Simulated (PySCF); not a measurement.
Sg⁹⁷⁺ (seaborgium, charge +97) across methods

[He] 2s2 2p5, 2P determinant. Calculation: PySCF 2.14, in an even-tempered Gaussian basis (17 s from 95 bohr⁻², ratio 2.2; 14 p from 120 bohr⁻², ratio 2.2; 5 d from 470 bohr⁻², ratio 2.4; 5 f from 700 bohr⁻², ratio 2.4; 4 g from 1100 bohr⁻², ratio 2.4); the spin-free X2C one-electron Hamiltonian (Gaussian nucleus).

| method | E (hartree) | mean ε 2s β (eV) | mean ε 2p α (eV) | mean ε 2p β (eV) | Σ⟨r²⟩ (bohr²) | ⟨S²⟩ |
| --- | --- | --- | --- | --- | --- | --- |
| LDA | -24076.85 | -43716.4 | -36975.4 | -36926.5 | 0.01615 | 0.750 |
| TPSS | -24098.48 | -43764.6 | -36994.4 | -36952.8 | 0.01613 | 0.750 |
| UHF | -24092.03839 | -44058.7 | -37259.5 | -37205.5 | 0.01613 | 0.750 |
| r2SCAN | -24097.40 | -43787.4 | -37019.7 | -36973.3 | 0.01613 | 0.750 |
| PBE | -24099.03 | -43751.7 | -36986.6 | -36942.5 | 0.01614 | 0.750 |
| M06-2X | -24099.47 | -43899.2 | -37124.6 | -37075.9 | 0.01613 | 0.750 |

(1) Estimate the same row for PBE0.

Spin-orbit coupling, absent here, splits the open shell strongly.

Answers

(1) E (hartree) = -24097.36; mean ε 2s β (eV) = -43828.9; mean ε 2p α (eV) = -37055.2; mean ε 2p β (eV) = -37008.6; Σ⟨r²⟩ (bohr²) = 0.01613; ⟨S²⟩ = 0.750.
